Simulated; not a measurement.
Species: Po XI. Configuration: [Xe] 4f14 5d6. All-electron calculation, scalar-relativistic Kohn-Sham, r2SCAN, spin-polarised, spherical densities, finite nucleus; open shells are filled with parallel spins first (spin-orbit coupling, left out, can overturn this in heavy ions); meta-GGA in the generalised Kohn-Sham scheme; Fermi nuclear charge, rms radius 5.5628 fm. Program: a radial shooting solver on a logarithmic mesh with Libxc functionals.

Unscreened Slater integrals over Kohn-Sham orbitals (cm^-1). They are taken over the spin-up orbitals. Empty in this configuration: 6s.

\begin{tabular}{lr}
integral & value \\ \hline
F0(5d,5d) & 188940 \\
F2(5d,5d) & 101580 \\
F4(5d,5d) & 69418 \\
F0(5d,5p) & 202690 \\
F2(5d,5p) & 106880 \\
G1(5d,5p) & 132560 \\
G3(5d,5p) & 83882 \\
F0(5d,5s) & 210610 \\
G2(5d,5s) & 93408 \\
F0(5d,6s) & 144290 \\
G2(5d,6s) & 27399 \\
F0(5p,5p) & 221170 \\
F2(5p,5p) & 120370 \\
F0(5p,5s) & 232460 \\
G1(5p,5s) & 156510 \\
F0(5p,6s) & 149290 \\
G1(5p,6s) & 15086 \\
F0(5s,5s) & 246500 \\
F0(5s,6s) & 152290 \\
G0(5s,6s) & 9549.5 \\
F0(6s,6s) & 125420 \\
\end{tabular}

Derived for the open shells (J is the average intra-shell exchange parameter used in DFT+U). 5d: Racah B = F2/49 - 5 F4/441 = 1286 cm^-1, C = 35 F4/441 = 5509 cm^-1, C/B = 4.28, F4/F2 = 0.683, J = (F2 + F4)/14 = 12210 cm^-1.

Run time: the run behind this took 0.27 s of wall time on one thread (processor not recorded).
